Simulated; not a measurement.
Problem. These are the eigenvalues of the occupied orbitals of an atom or ion with whole-number occupations (hartree). Calculated with a radial shooting solver on a logarithmic mesh with Libxc functionals: scalar-relativistic Kohn-Sham, Slater X-alpha with alpha = 0.761, spin-polarised, spherical densities, finite nucleus; Fermi nuclear charge, rms radius of each element as measured or else 0.836 A^(1/3) + 0.57 fm.

| orbital | eigenvalue |
|---|---|
| 1s up | -4610.876 |
| 1s down | -4610.876 |
| 2s up | -873.9739 |
| 2s down | -873.9723 |
| 2p up | -718.7746 |
| 2p down | -718.7731 |
| 3s up | -223.3321 |
| 3s down | -223.3009 |
| 3p up | -180.5417 |
| 3p down | -180.5094 |
| 3d up | -145.0702 |
| 3d down | -145.0442 |
| 4s up | -58.16714 |
| 4s down | -58.14379 |
| 4p up | -44.18180 |
| 4p down | -44.15996 |
| 4d up | -30.69576 |
| 4d down | -30.67163 |
| 4f up | -16.62632 |
| 4f down | -16.59259 |
| 5s up | -13.29032 |
| 5s down | -13.17785 |
| 5p up | -8.88715 |
| 5p down | -8.74425 |
| 5d up | -4.41477 |
| 5d down | -4.24274 |
| 6s up | -2.17371 |
| 6s down | -1.99545 |
| 6p up | -1.12932 |
| 6p down | -0.98546 |
| 5f up | -0.40112 |
| 7s up | -0.35681 |

Which element is it, and in what charge state? The configuration may be excited. Open shells, if any, are filled with parallel spins first.

Solution. Z = 95, americium, charge +1: Am+ in [Rn] 5f7 7s1. The list shows which subshells hold electrons but not how many an open one holds; the 1s level, -4610.9 hartree, gives Z - s = 96.0 by -(Z - s)^2/2, which with screening and relativity narrows Z to a few neighbours, and the depths of the outer levels then fix element, charge and occupations together.

The run behind this took 0.52 s of wall time on one thread (processor not recorded).
